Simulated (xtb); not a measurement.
xtb input (GFN2-xTB):

```bash
xtb mol.xyz --gfn 2 --sp --chrg -1 --uhf 1
```
mol.xyz:
```
3

Ta     0.65967430    -0.24623403     0.01176553
O      1.36412049     0.04232104    -1.52187224
Br    -1.68769108     0.50390045     0.32331699
```

Output:

```
           -------------------------------------------------
          |                Calculation Setup                |
           -------------------------------------------------

           -------------------------------------------------
          |                 G F N 2 - x T B                 |
           -------------------------------------------------

        Reference                      10.1021/acs.jctc.8b01176
      * Hamiltonian:
        H0-scaling (s, p, d)           1.850000    2.230000    2.230000
        zeta-weighting                 0.500000
      * Dispersion:
        s8                             2.700000
        a1                             0.520000
        a2                             5.000000
        s9                             5.000000
      * Repulsion:
        kExp                           1.500000    1.000000
        rExp                           1.000000
      * Coulomb:
        alpha                          2.000000
        third order                    shell-resolved
        anisotropic                    true
        a3                             3.000000
        a5                             4.000000
        cn-shift                       1.200000
        cn-exp                         4.000000
        max-rad                        5.000000

          ...................................................
          :                      SETUP                      :
          :.................................................:
          :  # basis functions                  24          :
          :  # atomic orbitals                  22          :
          :  # shells                            8          :
          :  # electrons                        19          :
          :  max. iterations                   250          :
          :  Hamiltonian                  GFN2-xTB          :
          :  restarted?                      false          :
          :  GBSA solvation                  false          :
          :  PC potential                    false          :
          :  electronic temp.          300.0000000     K    :
          :  accuracy                    1.0000000          :
          :  -> integral cutoff          0.2500000E+02      :
          :  -> integral neglect         0.1000000E-07      :
          :  -> SCF convergence          0.1000000E-05 Eh   :
          :  -> wf. convergence          0.1000000E-03 e    :
          :  Broyden damping             0.4000000          :
          :  net charge                         -1          :
          :  unpaired electrons                  1          :
          ...................................................

 iter      E             dE          RMSdq      gap      omega  full diag
   1     -8.0509647 -0.805096E+01  0.465E+01    0.52       0.0  T
   2     -9.5067653 -0.145580E+01  0.382E+01    0.28       1.0  T
   3    -10.3141075 -0.807342E+00  0.242E+01    0.19       1.0  T
   4    -10.3347797 -0.206721E-01  0.113E+01    0.15       1.0  T
   5    -10.3768636 -0.420839E-01  0.717E+00    0.13       1.0  T
   6    -10.3706611  0.620253E-02  0.553E+00    0.14       1.0  T
   7    -10.3801825 -0.952142E-02  0.245E+00    0.13       1.0  T
   8    -10.3813975 -0.121497E-02  0.168E+00    0.13       1.0  T
   9    -10.3816411 -0.243608E-03  0.795E-01    0.13       1.0  T
  10    -10.3816950 -0.538958E-04  0.785E-01    0.13       1.0  T
  11    -10.3817580 -0.629791E-04  0.887E-02    0.13       1.0  T
  12    -10.3817587 -0.763194E-06  0.123E-01    0.13       1.0  T
  13    -10.3817594 -0.633447E-06  0.223E-02    0.13       2.6  T
  14    -10.3817594 -0.416760E-07  0.172E-02    0.13       3.4  T
  15    -10.3817594 -0.153258E-07  0.583E-03    0.13       9.9  T
  16    -10.3817594 -0.274570E-08  0.260E-03    0.13      22.2  T
  17    -10.3817594 -0.738543E-09  0.114E-03    0.13      50.8  T
  18    -10.3817594 -0.103817E-09  0.421E-04    0.13     137.2  T
  19    -10.3817594 -0.409273E-11  0.675E-05    0.13     854.8  T

   *** convergence criteria satisfied after 19 iterations ***

         #    Occupation            Energy/Eh            Energy/eV
      -------------------------------------------------------------
         1        2.0000           -0.6540612             -17.7979
       ...           ...                  ...                  ...
         4        2.0000           -0.2244314              -6.1071
         5        2.0000           -0.2238743              -6.0919
         6        2.0000           -0.2146398              -5.8406
         7        2.0000           -0.2134161              -5.8073
         8        2.0000           -0.2054871              -5.5916
         9        2.0000           -0.1431029              -3.8940
        10        0.9275           -0.0969802              -2.6390 (HOMO)
        11        0.0725           -0.0921365              -2.5072 (LUMO)
        12                         -0.0448339              -1.2200
        13                         -0.0225036              -0.6124
        14                          0.0676694               1.8414
        15                          0.2609389               7.1005
       ...                                ...                  ...
        22                          1.5882529              43.2186
      -------------------------------------------------------------
                  HL-Gap            0.0048437 Eh            0.1318 eV
             Fermi-level           -0.1073014 Eh           -2.9198 eV

 SCC (total)                   0 d,  0 h,  0 min,  0.003 sec
 SCC setup                      ...        0 min,  0.000 sec (  2.347%)
 Dispersion                     ...        0 min,  0.000 sec (  0.620%)
 classical contributions        ...        0 min,  0.000 sec (  0.353%)
 integral evaluation            ...        0 min,  0.000 sec ( 17.426%)
 iterations                     ...        0 min,  0.002 sec ( 58.836%)
 molecular gradient             ...        0 min,  0.001 sec ( 18.648%)
 printout                       ...        0 min,  0.000 sec (  1.550%)

         :::::::::::::::::::::::::::::::::::::::::::::::::::::
         ::                     SUMMARY                     ::
         :::::::::::::::::::::::::::::::::::::::::::::::::::::
         :: total energy             -10.358533120476 Eh    ::
         :: gradient norm              0.059214258835 Eh/a0 ::
         :: HOMO-LUMO gap              0.131802460276 eV    ::
         ::.................................................::
         :: SCC energy               -10.381759411344 Eh    ::
         :: -> isotropic ES            0.175908306618 Eh    ::
         :: -> anisotropic ES         -0.005795573665 Eh    ::
         :: -> anisotropic XC         -0.012106777131 Eh    ::
         :: -> dispersion             -0.002126143446 Eh    ::
         :: repulsion energy           0.023226290868 Eh    ::
         :: add. restraining           0.000000000000 Eh    ::
         :: total charge              -1.000000000000 e     ::
         :::::::::::::::::::::::::::::::::::::::::::::::::::::

           -------------------------------------------------
          |                Property Printout                |
           -------------------------------------------------

    * Orbital Energies and Occupations

         #    Occupation            Energy/Eh            Energy/eV
      -------------------------------------------------------------
         1        2.0000           -0.6540612             -17.7979
         2        2.0000           -0.4417986             -12.0220
         3        2.0000           -0.2818756              -7.6702
         4        2.0000           -0.2244314              -6.1071
         5        2.0000           -0.2238743              -6.0919
         6        2.0000           -0.2146398              -5.8406
Note: The following floating-point exceptions are signalling: IEEE_UNDERFLOW_FLAG IEEE_DENORMAL
normal termination of xtb
         7        2.0000           -0.2134161              -5.8073
         8        2.0000           -0.2054871              -5.5916
         9        2.0000           -0.1431029              -3.8940
        10        0.9275           -0.0969802              -2.6390 (HOMO)
        11        0.0725           -0.0921365              -2.5072 (LUMO)
        12                         -0.0448339              -1.2200
        13                         -0.0225036              -0.6124
        14                          0.0676694               1.8414
        15                          0.2609389               7.1005
        16                          0.2609816               7.1017
        17                          0.2946314               8.0173
        18                          0.2959370               8.0529
        19                          0.3200313               8.7085
        20                          0.3227916               8.7836
        21                          0.6182442              16.8233
        22                          1.5882529              43.2186
      -------------------------------------------------------------
                  HL-Gap            0.0048437 Eh            0.1318 eV
             Fermi-level           -0.1073014 Eh           -2.9198 eV

     #   Z          covCN         q      C6AA      α(0)
     1  73 Ta       1.499     0.149   629.246    62.560
     2   8 O        0.722    -0.611    26.477     6.895
     3  35 Br       0.777    -0.538   200.052    22.803

 Mol. C6AA /au·bohr⁶  :       1907.774059
 Mol. C8AA /au·bohr⁸  :     216171.612122
 Mol. α(0) /au        :         92.258265

Wiberg/Mayer (AO) data.
largest (>0.10) Wiberg bond orders for each atom

 ---------------------------------------------------------------------------
     #   Z sym  total        # sym  WBO       # sym  WBO       # sym  WBO
 ---------------------------------------------------------------------------
     1  73 Ta   3.033 --     2 O    2.203     3 Br   0.830
     2   8 O    2.246 --     1 Ta   2.203
     3  35 Br   0.873 --     1 Ta   0.830
 ---------------------------------------------------------------------------

Topologies differ in total number of bonds
Writing topology from bond orders to xtbtopo.mol

molecular dipole:
                 x           y           z       tot (Debye)
 q only:        0.326      -0.631       1.433
   full:        0.249      -0.755       1.862       5.145
molecular quadrupole (traceless):
                xx          xy          yy          xz          yz          zz
 q only:       -6.445       2.132       6.821       8.378      -0.261      -0.376
  q+dip:      -14.346       4.989      10.776      13.076      -1.804       3.570
   full:      -13.611       4.404       8.967      11.637      -2.465       4.643

           -------------------------------------------------
          | TOTAL ENERGY              -10.358533120476 Eh   |
          | GRADIENT NORM               0.059214258835 Eh/α |
          | HOMO-LUMO GAP               0.131802460276 eV   |
           -------------------------------------------------

------------------------------------------------------------------------
------------------------------------------------------------------------
 total:
 SCF:
```
